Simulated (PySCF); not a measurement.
Structure problem from calculated spectra and properties.

Formula: C4H8GeO.

| Item | Value |
| --- | --- |
| Dipole | 1.40 D [CAM-B3LYP/def2-SVPD] |
| UV, first state | lowest singlet excitation: 5.44 eV (228 nm, f = 0.000) [TDDFT CAM-B3LYP/def2-SVPD] |
| Valence photoelectron | vertical ionisation energy: 8.27 eV [ΔSCF CAM-B3LYP/def2-SVPD] |
| Rotational structure | rotational constants A, B, C: 8.604, 1.066, 0.972 GHz [PBE0-D3(BJ)/def2-SVP] |
| Triplet | lowest triplet excitation (Tamm–Dancoff): 4.30 eV [TDA CAM-B3LYP/def2-SVPD] |
| NMR, other nuclei | isotropic shieldings of nuclei other than C and H, by class: 212 (1 O), 1419 (1 Ge) ppm [GIAO PBE0/pcSseg-1] |
| Couplings | largest of the computed one-bond spin–spin couplings (means over like bonds): 13C–1H +179.1, 13C–1H +145.7 (×2), 13C–1H +144.4 (×2), 13C–13C +68.0, 13C–13C +41.6, 13C–13C +38.8, 17O–13C +32.2, 13C–13C +27.8 Hz [B3LYP/pcJ-1 (pcSseg-1 on Ge), spin–dipole term left out] |
| 13C NMR | chemical shifts (computed TMS as zero) by class: 162.8 (1 C), 99.7 (1 C), 35.6 (1 C), 20.9 (1 C) ppm [GIAO PBE0/pcSseg-1] |

Gas-phase values; electronic properties from PySCF, density fitting. Levels stand in brackets. Geometry: PBE0-D3(BJ)/def2-SVP, one conformer, isolated molecule. Relativistic effects, spin–orbit coupling among them, are left out although an element past zinc is present. NMR classes are plain means over equivalent atoms (diastereotopic ones count apart unless rotation or inversion swaps them), as if these changed places fast.

Task: Give a SMILES that accounts for the data.

Result: Numbering: `[GeH3:1][O:2][C:3]1=[CH:4][CH2:5][CH2:6]1`. 4 carbons fall into 4 classes; from least to most shielded: vinylic carbon bearing oxygen [C3] (162.8 ppm), alkene CH carbon [C4] (99.7 ppm), allylic carbon [C6] (35.6 ppm), allylic carbon [C5] (20.9 ppm). The other shieldings belong to: 212 ppm, oxygen bonded to C and Ge [O2]; 1419 ppm, germanium bonded to O and 3 H [Ge1]. The couplings run between: +179.1 Hz, alkene CH carbon [C4] and its hydrogen; +145.7 Hz, allylic carbon [C5] and its hydrogen (with 1 like pair); +144.4 Hz, allylic carbon [C6] and its hydrogen (with 1 like pair); +68.0 Hz, vinylic carbon bearing oxygen [C3] and alkene CH carbon [C4]; +41.6 Hz, vinylic carbon bearing oxygen [C3] and allylic carbon [C6]; +38.8 Hz, alkene CH carbon [C4] and allylic carbon [C5]; +32.2 Hz, oxygen bonded to C and Ge [O2] and vinylic carbon bearing oxygen [C3]; +27.8 Hz, allylic carbon [C5] and allylic carbon [C6]. The first electron is taken from the HOMO, whose largest Löwdin shares are 0.35 on the alkene CH carbon, 0.23 on the vinylic carbon bearing oxygen, 0.18 on the oxygen bonded to C and Ge and 0.09 on an allylic carbon. The optimised geometry has point group Cs and is an asymmetric top. Structure: `[GeH3][O]C1=CCC1`. Computed isomers that give other values at the same levels: `C=CC(=C)[O][GeH3]` (13C chemical shifts (computed TMS as zero) by class: 166.6 (1 C), 141.8 (1 C), 123.6 (1 C), 92.7 (1 C) ppm); `C=C/C=C\[O][GeH3]` (13C chemical shifts (computed TMS as zero) by class: 153.3 (1 C), 136.5 (1 C), 118.0 (1 C), 112.0 (1 C) ppm). The assignments are read from this structure; whether some other isomer fits the data as well wasn't checked.

Shape of the structure used: `[GeH3:1][O:2][C:3]1=[CH:4][CH2:5][CH2:6]1`: Ge1–O2–C3–C4 1°.

Time and hardware: 6 timed runs behind this (inputs of 14 atoms) took 16 to 91 s of wall time each (median 44 s), on one thread of Arm Neoverse V1 (where recorded). Of these: PBE0/pcSseg-1 NMR shielding (3 runs), 16 to 30 s each; PBE0-D3(BJ)/def2-SVP geometry optimisation, 58 s; TDDFT CAM-B3LYP/def2-SVPD, 91 s. Each time covers all that its run computed. Some hosts were shared with other jobs, which can slow a run.
